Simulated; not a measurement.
Program: an electronic-structure code. Geometries: PBE0-D4/def2-TZVP. ΔE: electronic, gas phase. CBS: MP2 limit from def2 TZ/QZ plus the TZ coupled-cluster correction, frozen cores. This one scheme is used for every species. Functionals use def2-TZVPP. Each species was taken in one conformer, which may not be the lowest. Close contacts that the SMILES don't draw, and that count in the energies: O···B 1.68 Å in `BCO`.

`BC[O][Al]([F])[SH]` + NH₃ → `[NH2][Al]([F])[SH]` + `BCO`  (ligand exchange at the Al–O bond)

(1) Is it downhill or uphill in electronic energy at CCSD(T)/CBS, and by how much? (Estimate.)

(2) What do these levels give: PBE-D4, r2SCAN-D4, ωB97M-V, PBE, PBE0, SCS-MP2/def2-TZVPP, CCSD(T)/def2-TZVPP, HF/def2-QZVPP, MP2/def2-QZVPP, SCS-MP2/def2-QZVPP, HF/CBS(def2), MP2/CBS(def2)? (An estimate is asked.)

Largest T1 diagnostic among the species: 0.012.

Results:

(1) The program gave: Uphill: ΔE = +9.5 kcal/mol.

(2) The program gave: PBE-D4 7.4, r2SCAN-D4 8.8, ωB97M-V 9.0, PBE 6.8, PBE0 8.0, SCS-MP2/def2-TZVPP 9.3, CCSD(T)/def2-TZVPP 8.9, HF/def2-QZVPP 17.0, MP2/def2-QZVPP 8.6, SCS-MP2/def2-QZVPP 9.8, HF/CBS(def2) 17.1, MP2/CBS(def2) 8.7 kcal/mol.

From PBE to PBE0 (25 % exact exchange), in def2-TZVPP and without D4, ΔE moves by +1.2 kcal/mol. The D4 term adds +0.9 kcal/mol with B3LYP and +0.6 kcal/mol with PBE0; it sums over pairs of atoms, weighted by their polarisabilities, and B3LYP, whose exchange is more repulsive, gets the larger term.

B3LYP here is the variant with VWN-RPA as its local correlation; programs differ in this.

Wall times of runs on species here (4 to 11 atoms): PBE-D4/def2-TZVPP single point (4 runs), 1.1 to 3 s each on 2 to 4 threads; B97M-V/def2-TZVPP single point (3 runs), 1.2 to 8.5 s each on 2 threads; MP2/def2-QZVPP single point (3 runs), 10 to 28 s each on 2 to 4 threads; PBE0-D4/def2-TZVP vibrational analysis (3 runs), 7.5 to 86 s each on 2 threads. They ran on various AMD EPYC and Arm Neoverse processors (where recorded). Some hosts were shared, so the times are rough. The program was a development build.
